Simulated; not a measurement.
## Redistribution: C3H7I + C2H4O2 → C2H5I + C3H6O2

Species: C3H7I (2-iodopropane) `CC(C)I`, singlet; C2H4O2 (methyl formate) `COC=O`, singlet; C2H5I (iodoethane) `CCI`, singlet; C3H6O2 (ethyl formate) `CCOC=O`, singlet. The partners trade CH3 for H; both sit on C, so the bond types are kept.

Shapes, held fixed at every level: PBE0-D4/def2-TZVP. Flexible molecules stand in one conformer, not always the lowest. Programs: an electronic-structure code. Electronic energies: no zero-point or thermal term.

Task: Estimate ΔE of this reaction.

Result: The highest level, CCSD(T)/def2-TZVPP, gives ΔE = -2.2 kJ/mol; the levels span -4.3 to +1.3. That is about zero within the method's error. They disagree on the sign: 1 of 7 are positive. The column of differences is taken from that level and isn't an error. No measured value is set beside it here. For atoms past krypton def2 sets carry core potentials with scalar relativity. Outer-core shells of I are correlated, in sets that cover them unevenly. Core time is wall time times threads, on shared x86 and Arm servers, and rough.

```csv
level,kind,ΔE (kJ/mol),less CCSD(T)/def2-TZVPP,core time (sum over the molecules)
r2SCAN-D4/def2-TZVPP,meta-GGA,-4.0,-1.8,40 s
B3LYP-D4/def2-TZVPP,global hybrid,-4.1,-1.9,34 s
PBE0-D4/def2-TZVPP,global hybrid,-4.3,-2.1,23 s
wB97M-V/def2-TZVPP,range-separated hybrid,-4.2,-2.0,90 s
MP2/def2-TZVPP,perturbation theory,+1.3,+3.5,–
CCSD/def2-TZVPP,coupled cluster or CI,-3.4,-1.2,–
CCSD(T)/def2-TZVPP,coupled cluster or CI,-2.2,0.0,17 min
```

Cost: 24 timed runs behind this (inputs of 8 to 11 atoms) needed 1.5 s to 2.6 min of wall time each (median 5 s), on 1 to 4 threads of Arm Neoverse V2 (where recorded). Of these: PBE0-D4/def2-TZVPP single point (4 runs), 1.5 to 2.2 s each on 2 to 4 threads; CCSD(T)/def2-TZVPP single point (4 runs), 41 s to 2.6 min each on 2 to 4 threads. This isn't a like-for-like benchmark. Some hosts were shared, and the program was a development build.
